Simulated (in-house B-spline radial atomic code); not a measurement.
Checks on a self-consistent run for the mendelevium ion Md⁷⁺, [Ne] 3s2 (3p1/2)1 (3p3/2)4 3d10 4s2 4p6 4d10 4f14 5s2 5p6 5d10 5f9 6s2 6p6. Computed with an all-electron radial atomic-structure program (B-spline basis): Dirac-Hartree-Fock, average of the jj configuration, Fermi nucleus of rms radius 5.89206 fm.

```
orbital       q       ε (Eh)     <1/r>         <r²>  small-component weight
  1s1/2       2  -5401.77471   146.378  0.000198821                 0.15896
  2s1/2       2  -1061.54063   37.9057   0.00287529                 0.03827
  2p1/2       2  -1026.52199    37.886   0.00194071                0.038457
  2p3/2       4   -800.07102   25.4251   0.00308539                0.031181
  3s1/2       2   -283.77494   13.6484    0.0186188                0.013369
  3p1/2       1   -268.71175   13.5435    0.0166715                 0.01331
  3p3/2       4   -214.00919   10.2576     0.022464                 0.01122
  3d3/2       4   -189.34147   10.1429    0.0166618                0.011079
  3d5/2       6   -179.52655   9.54415     0.018196                0.010575
  4s1/2       2    -81.61485   5.87157    0.0840905               0.0050563
  4p1/2       2    -74.04839   5.79789    0.0827906                0.005014
  4p3/2       4    -59.04682   4.65761     0.106913               0.0041839
  4d3/2       4    -47.33828   4.48485     0.103384               0.0039579
  4d5/2       6    -44.65311   4.27255     0.110662               0.0037679
  4f5/2       6    -29.19778   4.03944    0.0984229               0.0034192
  4f7/2       8    -28.48102   3.96387     0.101545               0.0033474
  5s1/2       2    -22.75895   2.65577     0.342118               0.0017445
  5p1/2       2    -19.51830   2.55282     0.363151               0.0016539
  5p3/2       4    -15.55509   2.13553     0.464174               0.0013591
  5d3/2       4    -10.70743   1.92693     0.548528               0.0011448
  5d5/2       6    -10.09054   1.84376     0.587906                0.001077
  5f5/2  3.8571     -4.63007   1.46182     0.908612              0.00071433
  5f7/2  5.1429     -4.52876   1.43193     0.942643              0.00069084
  6s1/2       2     -6.48156   1.17581      1.48805              0.00048831
  6p1/2       2     -5.29335   1.09138       1.7054              0.00043392
  6p3/2       4     -4.43524  0.922396      2.21353              0.00033483
```

Electron-electron repulsion V_ee = 12075.2095 hartree.

Q: What total energy follows from the eigenvalues?

A: The eigenvalues count the repulsion twice, so E = Σqε - V_ee = -23447.191 - 12075.210 = -35522.400 hartree; the run printed -35522.400.

Q: Does the Dirac virial theorem hold?

A: For a point nucleus E = -2c²Σq·w, with w the small-component weight. Here Σq·w = 0.94417 and c = 137.0360, so the ratio E/(-2c²Σq·w) is 1.001735; the finite nucleus accounts for the departure from 1.

Q: What diamagnetic shielding (Lamb formula) and susceptibility (Langevin formula) do the radii give?

A: σ = (α²/3)Σq<1/r> = 926.194/(3·137.036²) = 16440 ppm, and χ = -0.79199×10⁻⁶·Σq<r²> = -28.64×10⁻⁶ cm³/mol with Σq<r²> = 36.166 bohr². Both are non-relativistic formulas without the paramagnetism of open shells; for so heavy an element the full relativistic shielding is larger by tens of per cent and can be twice as large.

The calculation behind this needed 2.4 s of wall time on one thread (processor not recorded).
